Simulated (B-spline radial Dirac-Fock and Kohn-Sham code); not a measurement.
Scattering functions of Er⁸⁺

System: Er⁸⁺ in the configuration 1s2 2s2 2p6 3s2 3p6 3d10 4s2 4p6 4d10 4f10 5s2 5p2.

Input of the calculation (task.json; shells as n, l, electrons):

```json
{"items": [{
  "Z": 68,
  "q": 8,
  "cfg": [[1, 0, 2], [2, 0, 2], [2, 1, 6], [3, 0, 2], [3, 1, 6], [3, 2, 10], [4, 0, 2], [4, 1, 6], [4, 2, 10], [4, 3, 10], [5, 0, 2], [5, 1, 2]],
  "A": 166,
  "rrms": 5.2516,
  "do": ["scatter"],
  "s": [0.0, 0.09, 0.11, 0.13, 0.15, 0.18, 0.21, 0.25, 0.3, 0.35, 0.42, 0.49, 0.58, 0.69, 0.81, 0.96, 1.14, 1.34, 1.59, 1.88, 2.22, 2.62, 3.1],
  "pz": [0, 0.1, 0.2, 0.3, 0.4, 0.5, 0.6, 0.8, 1.0, 1.2, 1.4, 1.6, 1.8, 2.0, 2.5, 3.0, 4.0, 5.0, 7.0, 10.0, 15.0, 20.0, 30.0, 40.0, 60.0, 100.0],
  "hv_scatter": [1000, 2000, 5000, 8047.8, 50000, 200000, 500000, 1000000]
}]}
```

Run with: `python xray_run.py task.json out`

These are calculated numbers from an atomic code on a B-spline grid; the model is relativistic Hartree-Fock (Dirac-Fock) wave functions, averaged over the configuration. f₀ is the Fourier transform of the spherical electron density, S the Waller-Hartree incoherent function, and s = sin θ/λ. The electron scattering factor follows from the Mott-Bethe formula f_e = 0.023934 Å⁻¹·(Z − f₀)/s².

```csv
s (Å⁻¹),f₀,S,f_e (Å)
0,60.000,0.000,–
0.09,58.846,1.177,27.048
0.11,58.296,1.717,19.194
0.13,57.652,2.330,14.655
0.15,56.923,3.004,11.783
0.18,55.687,4.095,9.095
0.21,54.311,5.244,7.430
0.25,52.310,6.801,6.009
0.3,49.644,8.702,4.881
0.35,46.910,10.499,4.120
0.42,43.144,12.824,3.372
0.49,39.595,14.969,2.831
0.58,35.469,17.542,2.314
0.69,31.129,20.470,1.854
0.81,27.217,23.401,1.488
0.96,23.387,26.701,1.159
1.14,20.075,30.248,0.883
1.34,17.574,33.754,0.672
1.59,15.410,37.436,0.498
1.88,13.401,40.741,0.370
2.22,11.237,43.626,0.276
2.62,9.001,46.188,0.206
3.1,7.033,48.559,0.152
```

f₀ starts at the number of electrons, 60, and has fallen to half at s ≈ 0.72 Å⁻¹. The sum of ⟨r²⟩ over the electrons is 19.79 bohr². For an ion f_e diverges as s goes to zero, because of the net charge.
